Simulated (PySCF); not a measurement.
Compound: C₄H₁₀ClSi (doublet state).
Numbering: `[CH3:1][C@@H:2]([SiH2:3])[CH2:4][CH2:5][Cl:6]` (hydrogens: H7, H8, H9 on C1; H10 on C2; H11, H12 on Si3; H13, H14 on C4; H15, H16 on C5)

Cartesian coordinates in Å at the GFN2-xTB level; atoms count from 1:
```
atom  x, y, z in Å
C1     1.7473    0.0252   -1.0293
C2     0.4393   -0.4423   -0.3909
Si3    0.7620   -1.3861    1.2353
C4    -0.4757    0.7694   -0.1704
C5    -1.8598    0.3593    0.2947
Cl6   -2.9115    1.7886    0.4883
H7     1.5559    0.5550   -1.9621
H8     2.2808    0.6999   -0.3625
H9     2.3951   -0.8215   -1.2455
H10   -0.0604   -1.1120   -1.1004
H11   -0.3310   -2.2640    1.6363
H12    1.2221   -0.5032    2.3003
H13   -0.5696    1.3283   -1.1067
H14   -0.0282    1.4396    0.5675
H15   -2.3462   -0.2924   -0.4319
H16   -1.8278   -0.1348    1.2658
```

The hyperfine couplings belong to this conformer and change with its torsions.

Computed with UKS B3LYP, pcH-1 on C Cl H Si, non-relativistic, mean-field spin-orbit, GIAO (PySCF). Isolated species at its GFN2-xTB geometry (one conformer only). A GFN2-xTB geometry isn't a minimum of the functional, and hyperfine couplings can be far from their values at a DFT geometry, by a factor of two or more for some ions and for spin on atoms past the first row. No stability test was run, so a lower SCF solution isn't excluded.

Q: What is the g tensor, term by term?

A: 
```json
{"Δg (ppm)": "relativistic mass correction", "1": "-130", "2": "-130", "3": "-130"}
{"Δg (ppm)": "gauge correction", "1": "10", "2": "58", "3": "65"}
{"Δg (ppm)": "orbital Zeeman/spin–orbit", "1": "-1", "2": "1855", "3": "2502"}
{"Δg (ppm)": "total", "1": "-121", "2": "1784", "3": "2437"}
```

So g = 2.00220, 2.00410, 2.00476 and g_iso = 2.00369; the tensor is rhombic: the two nearest values differ by 26 % of g3 − g1. 

Q: At 9.428 GHz, how far is the centre of the isotropic spectrum from where a free electron (g = 2.002319) resonates?

A: B = hν/(g μB) with μB/h = 13.99624 MHz/mT gives 336.41 mT for the free electron and 336.19 mT at g_iso, 0.23 mT lower.

Q: How much does each term add to the isotropic shift?

A: The orbital-Zeeman/spin–orbit term 1452, the mass correction -130 and the gauge correction 44 ppm, for a total of 1367 ppm. The orbital-Zeeman/spin–orbit term is the largest in size. The mass correction is the same along every axis, so the anisotropy comes from the other two: their spans along these axes are 55 (gauge) and 2504 ppm (orbital Zeeman/spin–orbit).

Q: What are the electron Larmor frequencies g μB B/h along the three axes at 330 mT?

A: 9.2477, 9.2565, 9.2595 GHz for g1, g2 and g3, a range of 11.8 MHz.

Q: In a frozen sample, at which fields do the three g values resonate at 9.5, 34, 94 and 263 GHz (hyperfine left aside), and which band first spreads them over more than twice a line width of 1.0 mT?

A: 
```
band    GHz  B(g3) mT  B(g2) mT  B(g1) mT  spread mT
   X    9.5    338.57    338.68    339.00       0.43
   Q   34.0   1211.73   1212.12   1213.28       1.55
   W   94.0   3350.08   3351.17   3354.36       4.28
   J  263.0   9373.09   9376.14   9385.06      11.98
```

The spread grows in proportion to the frequency. W band is the first where it exceeds 2.0 mT.

The largest Mulliken spin population is on Si3 (+1.01). The angles at Si3 add up to 339.6°, so it is pyramidal.

The HOMO–LUMO gaps are 6.08 eV among the α and 5.44 eV among the β orbitals.

Time and hardware: the PySCF run behind this (16 atoms in its input) took 76 s (wall time) on one thread of Arm Neoverse V2, with a peak memory of 1 GiB. The host was shared, so the time is rough.
